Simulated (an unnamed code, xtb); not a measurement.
One start relaxed at several levels (xtb for GFN2-xTB, else the unnamed code in def2-TZVP with def2 ECPs; the unnamed code runs unrestricted): C3H9SiTe (intended: SMILES C[Si](C)(C)[Te]), bond C3-H11 stretched by 0.5 A.

```xyz
14

C     -1.7422    -0.1810     0.3838
Si     0.0566     0.4280     0.2320
C      0.4888     0.6211    -1.6126
C      1.2194    -0.8494     1.0313
Te     0.3564     2.6436     1.3524
H     -1.8889    -1.1290    -0.1249
H     -2.0216    -0.3199     1.4241
H     -2.4321     0.5385    -0.0490
H     -0.0228     1.4800    -2.0429
H      1.5581     0.7654    -1.7490
H      0.0547    -0.6641    -2.4395
H      1.1515    -1.8120     0.5329
H      2.2536    -0.5206     0.9840
H      0.9682    -1.0002     2.0778
```
Charge 0, spin multiplicity 2.

Bonds are judged by distance (1.2 times the sum of covalent radii, 1.32 for bridging hydrogen, 1.5 where pieces are held stiffly; atoms across a flat four-ring of two O, N, S or halogen bridges, and doubly bridged s-block atoms, are not joined).

The multiplicity alone is fixed; the levels may sit in different spatial states.

| level | first stationary point | lowering from it (kcal/mol) | final structure | point group | C–Si bonds (Å) | Si–Te bonds (Å) | C–H bonds (Å) | lowest mode (cm⁻¹) | rough cost (core-s, shared machine) |
|---|---|---|---|---|---|---|---|---|---|
| GFN2-xTB | minimum | 0.0 | same bonds | C3v | 1.905 | 2.497 | 1.086 | 102 | - |
| PBE | minimum | 0.0 | same bonds | Cs | 1.886 to 1.890 | 2.530 | 1.099 to 1.102 | 97 | 1000 |
| PBE0 | minimum | 0.0 | same bonds | Cs | 1.873 to 1.876 | 2.516 | 1.092 to 1.095 | 96 | 2000 |

Spin–orbit coupling is left out, which matters for heavy atoms.
GFN2-xTB: Another start of this set ends 0.57 kcal/mol lower at this level (same bonds; that end against this one: another conformation or arrangement; Cs).
GFN2-xTB: This xTB method has no spin polarisation; the multiplicity only sets the occupations.
PBE, PBE0: At the end point <S²> = 0.75.
